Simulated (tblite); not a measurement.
Compound: C4H5BF2.
Z-matrix (Å and degrees, GFN2-xTB geometry), rows numbered from 1:
```
C 
C   1  1.3319
C   2  1.4412  1  122.34
C   3  1.3477  2  125.83  1   179.10
B   4  1.5423  3  128.26  2    -0.19
F   5  1.3234  4  126.21  3     0.40
F   5  1.3240  4  120.78  3  -179.62
H   1  1.0760  2  122.01  3  -179.81
H   1  1.0783  2  121.58  3    -0.01
H   2  1.0792  1  120.43  3   179.85
H   3  1.0848  2  115.14  1    -0.83
H   4  1.0834  3  116.86  2  -179.86
```

Method: GFN2-xTB as coded in tblite; computed harmonic values from a numerical Hessian at the method's own geometry, unscaled. Errors from tens to a few hundred cm⁻¹ against measured bands are possible. One conformer, not necessarily the lowest.

Harmonic wavenumbers (cm⁻¹): 46.2, 109.7, 135.6, 246.7, 259.9, 343.7, 447.8, 497.5, 641.0, 650.3, 761.1, 822.1, 899.6, 936.8, 953.4, 1022.2, 1112.3, 1225.4, 1242.8, 1275.8, 1287.1, 1360.1, 1415.8, 1609.6, 1648.2, 3028.0, 3058.7, 3096.3, 3108.7, 3137.7.

A = 6854, B = 1341, C = 1121 MHz; mass 102.045 u (most abundant isotopes); point group Cs, symmetry number 1.

**Question.** What is the zero-point energy?

**Answer.** Half the sum of the wavenumbers: 18190 cm⁻¹ = 52.01 kcal/mol.

**Question.** Entropy at 298.15 K, 1 bar (ideal gas, RRHO, classical rotation)?

**Answer.** Translation 39.80, rotation 27.84, vibration 19.08: S = 86.7 cal/(mol K).

**Question.** And Cp and H(298.15 K) − H(0)?

**Answer.** Cp = 27.72 cal/(mol K), of which vibrations give 19.77 (their classical limit is 30 R = 59.6); H(298.15 K) − H(0) = 5.36 kcal/mol without the zero-point energy, 2.99 from vibrations.

**Question.** How do the functions run with temperature in this model?

**Answer.** 
```json
{"T (K)": "50", "S (cal/(mol K))": "55.6", "Cp (cal/(mol K))": "11.4", "H − H(0) (kcal/mol)": "0.47", "G − H(0) (kcal/mol)": "-2.31", "ln q(vib)": "0.37"}
{"T (K)": "100", "S (cal/(mol K))": "64.6", "Cp (cal/(mol K))": "15.0", "H − H(0) (kcal/mol)": "1.13", "G − H(0) (kcal/mol)": "-5.33", "ln q(vib)": "1.17"}
{"T (K)": "373.15", "S (cal/(mol K))": "93.4", "Cp (cal/(mol K))": "32.3", "H − H(0) (kcal/mol)": "7.62", "G − H(0) (kcal/mol)": "-27.25", "ln q(vib)": "5.82"}
{"T (K)": "500", "S (cal/(mol K))": "103.9", "Cp (cal/(mol K))": "38.9", "H − H(0) (kcal/mol)": "12.15", "G − H(0) (kcal/mol)": "-39.78", "ln q(vib)": "7.93"}
{"T (K)": "750", "S (cal/(mol K))": "121.5", "Cp (cal/(mol K))": "47.7", "H − H(0) (kcal/mol)": "23.08", "G − H(0) (kcal/mol)": "-68.02", "ln q(vib)": "11.91"}
{"T (K)": "1000", "S (cal/(mol K))": "136.0", "Cp (cal/(mol K))": "53.2", "H − H(0) (kcal/mol)": "35.75", "G − H(0) (kcal/mol)": "-100.26", "ln q(vib)": "15.58"}
```

q(vib) and H(0) count from the zero-point level.

**Question.** What must be added to the electronic energy to get the Gibbs energy at 298.15 K and 1 bar?

**Answer.** ZPE + [H(298.15 K) − H(0)] − T·S = 52.01 + 5.36 − 25.86 = 31.51 kcal/mol.

**Question.** Which modes carry the vibrational entropy at 298.15 K?

**Answer.** 46.2 cm⁻¹: 4.97; 109.7 cm⁻¹: 3.27; 135.6 cm⁻¹: 2.87; 246.7 cm⁻¹: 1.75; 259.9 cm⁻¹: 1.66; 343.7 cm⁻¹: 1.19 cal/(mol K); the other 24 give 3.35 together.

Hindered rotation and anharmonicity are outside this model. Other conformers, if any are populated, would add a mixing term that is left out.

Run on one thread, x86-64 server (shared host). This covers the Hessian and the dipole derivatives.
